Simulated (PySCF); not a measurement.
Point-charge models of `CC#[N]->[Sn]([Cl])([Cl])([Cl])([Cl])<-[N]#CC` (cis-Sn(NCMe)2Cl4) against its computed dipole.

Coordinates (PBE0-D3(BJ)/def2-SVP, Å) and charges (e) from the PBE0/pcSseg-1 (def2-TZVP on Sn) density (PySCF):

| atom | x | y | z | Mulliken | ESP-fitted |
| --- | --- | --- | --- | --- | --- |
| Sn1 | -1.490 | 0.041 | -1.483 | +0.8855 | +0.1831 |
| N2 | -1.262 | 0.026 | 0.954 | -0.4021 | -0.3141 |
| C3 | -1.436 | 0.008 | 2.093 | +0.1889 | +0.4950 |
| C4 | -1.661 | -0.014 | 3.522 | -0.2242 | -0.5830 |
| H5 | -2.740 | -0.071 | 3.722 | +0.1910 | +0.2223 |
| H6 | -1.258 | 0.900 | 3.980 | +0.1839 | +0.2171 |
| H7 | -1.166 | -0.890 | 3.967 | +0.1834 | +0.2169 |
| Cl8 | -1.176 | 0.059 | -3.821 | -0.2809 | -0.1630 |
| N9 | 0.948 | 0.045 | -1.280 | -0.4019 | -0.3071 |
| C10 | 2.087 | 0.006 | -1.444 | +0.1887 | +0.4911 |
| C11 | 3.518 | -0.043 | -1.655 | -0.2242 | -0.5826 |
| H12 | 3.728 | -0.070 | -2.734 | +0.1907 | +0.2223 |
| H13 | 3.937 | -0.944 | -1.186 | +0.1839 | +0.2169 |
| H14 | 3.993 | 0.848 | -1.219 | +0.1838 | +0.2175 |
| Cl15 | -3.824 | 0.016 | -1.140 | -0.2815 | -0.1631 |
| Cl16 | -1.130 | 2.349 | -1.095 | -0.2816 | -0.1829 |
| Cl17 | -1.098 | -2.268 | -1.122 | -0.2836 | -0.1864 |

**Question.** Form Σ q r in debye for every column and set it beside the full dipole.

**Answer.** The full density gives (8.17, -0.21, 8.13) D, 11.53 D in size; dipole vectors point from the negative to the positive end.

| scheme | μx | μy | μz | size (D) | share of the full size (%) | angle to the full dipole (°) |
| --- | --- | --- | --- | --- | --- | --- |
| Mulliken | 8.40 | -0.28 | 8.40 | 11.89 | 103 | 0 |
| ESP-fitted | 8.20 | -0.21 | 8.16 | 11.57 | 100 | 0 |

**Question.** Which set comes closest?

**Answer.** Length of the difference vector: ESP-fitted 0.04 D, Mulliken 0.36 D. Closest: ESP-fitted. The schemes that divide the density aren't constrained to reproduce the dipole.

**Question.** With the origin at the mean of the coordinates, (-0.002, 0.000, 0.004) Å, which are the largest single terms, by size, of the Mulliken dipole along the direction of the full one?

**Answer.** Sn1 -8.95, Cl8 +4.76, Cl15 +4.75, Cl16 +2.19, Cl17 +2.08 D; all 17 atoms together +11.89 D. The single terms depend on the origin, their sum doesn't.

**Question.** Give the size of the full dipole in other units.

**Answer.** 11.53 D = 4.536 au = 2.400 e·Å = 38.46 × 10⁻³⁰ C·m.

Isolated species at its PBE0-D3(BJ)/def2-SVP geometry, gas phase. Atoms past krypton carry effective core potentials; spin–orbit coupling is left out.

Timing: the PBE0/pcSseg-1 Sn:def2-TZVP NMR shielding run behind this (17 atoms in its input) needed 3.3 min (wall time) on one thread of Arm Neoverse N1, with a peak memory of 1.5 GiB. The host was shared, so the time is rough.
